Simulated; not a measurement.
Values are calculated unless marked as measured or tabulated.
The oganesson ion Og10+, 108 electrons, occupied as [Rn] 5f14 6d8 (not the ground configuration). Level of theory: scalar-relativistic Kohn-Sham, r2SCAN, spin-polarised, spherical densities, finite nucleus; open shells are filled with parallel spins first (spin-orbit coupling, left out, can overturn this in heavy ions); meta-GGA in the generalised Kohn-Sham scheme; Fermi nuclear charge, rms radius 6.14 fm (estimated from 0.836 A^(1/3) + 0.57 fm) (a radial shooting solver on a logarithmic mesh with Libxc functionals).

Radial electron density D(r) = 4 pi r^2 rho(r):

| r (bohr) | D(r) (e/bohr) | spin D(r) |
|---|---|---|
| 0.002081 | 158.4 | -0.000475 |
| 0.002775 | 179.9 | -0.000493 |
| 0.003701 | 193.1 | -0.000473 |
| 0.004936 | 193.7 | -0.000432 |
| 0.006584 | 181.2 | -0.000420 |
| 0.008781 | 163.5 | -0.000473 |
| 0.01171 | 157.9 | -0.000276 |
| 0.01562 | 180.7 | 0.00187 |
| 0.02083 | 225.5 | 0.0113 |
| 0.02779 | 252.6 | 0.0390 |
| 0.03706 | 229.6 | 0.0974 |
| 0.04983 | 198.4 | 0.175 |
| 0.06646 | 227.5 | 0.189 |
| 0.08864 | 251.4 | 0.0682 |
| 0.1182 | 196.3 | 0.00171 |
| 0.1577 | 181.1 | 0.247 |
| 0.2103 | 196.8 | 0.280 |
| 0.2805 | 122.0 | -0.0104 |
| 0.3741 | 84.56 | 0.523 |
| 0.499 | 85.33 | 0.496 |
| 0.6656 | 53.02 | -0.0193 |
| 0.8877 | 31.75 | 1.58 |
| 1.184 | 18.06 | 2.44 |
| 1.579 | 5.636 | 1.10 |
| 2.106 | 0.7139 | 0.157 |
| 2.809 | 0.02705 | 0.00583 |
| 3.747 | 0.0002024 | 0.0000390 |

D(r) has 5 maxima, at r = 0.00434, 0.0282, 0.0838, 0.196, 0.446 bohr, and minima at 0.0109, 0.0506, 0.142, 0.365 bohr, inside which lie 1.75, 10.39, 30.20, 62.69 electrons.

Run time: the run behind this took 0.41 s on one thread (processor not recorded).
